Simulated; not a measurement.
The nobelium ion No44+, configuration [Kr] 4d10 4f12 (the NIST ground configuration).

All-electron calculation, scalar-relativistic Kohn-Sham, exchange-only LDA, spin-polarised, spherical densities, point nucleus; open shells are filled with parallel spins first (spin-orbit coupling, left out, can overturn this in heavy ions). Program: a radial shooting solver on a logarithmic mesh with Libxc functionals.

Energy parts (hartree):
part                   energy
total             -35461.1107
kinetic            44361.0382
electron-nucleus  -88340.0426
Hartree             8993.9306
exchange            -476.0368

Orbitals (lengths in bohr, moments of r in powers of bohr; <r^-3> diverges for s and p1/2; r(90%) holds 90 % of the orbital's charge):
orbital,occ.,eigenvalue (hartree),<r^-3>,<1/r>,r(90%),<r>
1s up,1,-5589.925,-,151.3,0.0217,0.01158
1s down,1,-5589.926,-,151.3,0.0217,0.01158
2s up,1,-1139.902,-,35.66,0.0763,0.04857
2s down,1,-1139.895,-,35.66,0.0763,0.04857
2p up,3,-917.7357,74870,27.63,0.0770,0.04690
2p down,3,-917.7285,74870,27.63,0.0770,0.04690
3s up,1,-342.2281,-,12.99,0.185,0.1256
3s down,1,-342.1114,-,12.99,0.185,0.1256
3p up,3,-281.9262,19060,10.78,0.198,0.1324
3p down,3,-281.7980,19070,10.79,0.198,0.1324
3d up,5,-238.6737,1902,9.868,0.187,0.1211
3d down,5,-238.5703,1903,9.871,0.187,0.1210
4s up,1,-134.2241,-,5.803,0.378,0.2651
4s down,1,-134.0540,-,5.801,0.378,0.2651
4p up,3,-114.0780,5600,4.962,0.414,0.2882
4p down,3,-113.9221,5593,4.959,0.414,0.2883
4d up,5,-97.32902,531.8,4.515,0.430,0.2936
4d down,5,-97.17586,530.9,4.512,0.430,0.2937
4f up,7,-81.18080,127.7,4.210,0.416,0.2761
4f down,5,-81.00371,127.5,4.208,0.417,0.2763

The highest occupied level is 4f down at -2204.2 eV. Spin moment in Bohr magnetons: 2. Summed over all electrons, <r^2> = 3.110 bohr^2, which gives a Langevin (diamagnetic) susceptibility term of -2.46 x 10^-6 cm^3/mol. The density falls to 0.001 e/bohr^3 at r = 0.91 bohr.

The run behind this took 0.23 s of wall time on one thread (processor not recorded).
